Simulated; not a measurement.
`C=NB(F)F` + `O[SiH3]` → `FB(F)O[SiH3]` + `C=N` at 400 K and 1 bar (ligand exchange at a B–N bond).

Computed with an electronic-structure code on PBE0-D4/def2-TZVP structures; ΔE is electronic, products minus reactants. CCSD(T)/CBS is the MP2 limit (def2-TZVPP, def2-QZVPP) plus CCSD(T) − MP2 in def2-TZVPP, frozen cores. This one scheme is used for every species. One conformer a species, not always the lowest.

```json
{"species": "`C=NB(F)F`", "CCSD(T)/CBS energy (Eh)": "-318.45710", "H − E (kJ/mol)": "131.3", "S (J/(mol·K))": "328.6"}
{"species": "`O[SiH3]`", "CCSD(T)/CBS energy (Eh)": "-366.69042", "H − E (kJ/mol)": "120.0", "S (J/(mol·K))": "276.4"}
{"species": "`FB(F)O[SiH3]`", "CCSD(T)/CBS energy (Eh)": "-590.65048", "H − E (kJ/mol)": "134.3", "S (J/(mol·K))": "370.8"}
{"species": "`C=N`", "CCSD(T)/CBS energy (Eh)": "-94.52360", "H − E (kJ/mol)": "119.4", "S (J/(mol·K))": "238.9"}
```

H − E and S are ideal-gas, rigid-rotor, harmonic terms from PBE0-D4/def2-TZVP, for one conformer and one mirror image of each species. 1 Eh = 2625.50 kJ/mol, R = 8.31446 J/(mol·K).

Q: By hand: ΔE, ΔH, ΔS and ΔG.

A: ΔE = (-590.65048) + (-94.52360) − (-318.45710) − (-366.69042) = -0.02656 Eh = -69.7 kJ/mol. Δ(H − E) = 134.3 + 119.4 − 131.3 − 120.0 = 2.4, so ΔH = -67.3 kJ/mol. ΔS = 370.8 + 238.9 − 328.6 − 276.4 = 4.7 J/(mol·K). ΔG = -67.3 − 400 × (4.7)/1000 = -69.2 kJ/mol.

Q: By hand: the equilibrium constant, and the temperature at which ΔG would vanish if ΔH and ΔS stayed fixed.

A: log₁₀ K = −ΔG/(RT ln 10) = 9.0. ΔH and −TΔS have one sign here, so there is no such temperature. One of them is within its doubt of zero, so this could turn.

The number of gas molecules stays the same, so ΔS is small and ΔH decides. A doubt of 5 kJ/mol in ΔE shifts log₁₀ K by 0.7 here. Other conformers and mirror images would add mixing entropy, several J/(mol·K) or more a flexible species. Modes under 60 cm⁻¹, often nearly free rotors, make the harmonic entropy too high. These are equilibria of isolated gas molecules and say nothing of rates. Largest T1 diagnostic: 0.013 (customary marks: 0.02 for closed shells, 0.045 for open ones).

Wall-clock times of runs on species here (5 to 8 atoms): PBE0-D4/def2-TZVPP single point (4 runs), 0.8 to 2.1 s each; MP2/def2-QZVPP single point (3 runs), 4.3 to 14 s each; PBE0-D4/def2-TZVP relaxation (4 runs), 6 to 98 s each; CCSD(T)/def2-QZVPP single point, 21 s; CCSD(T)/def2-TZVPP single point (4 runs), 2.5 to 71 s each; PBE0-D4/def2-TZVP vibrational analysis (4 runs), 11 to 74 s each. They ran on 2 threads of Arm Neoverse V2 (where recorded). Some hosts were shared, and the program was a development build.
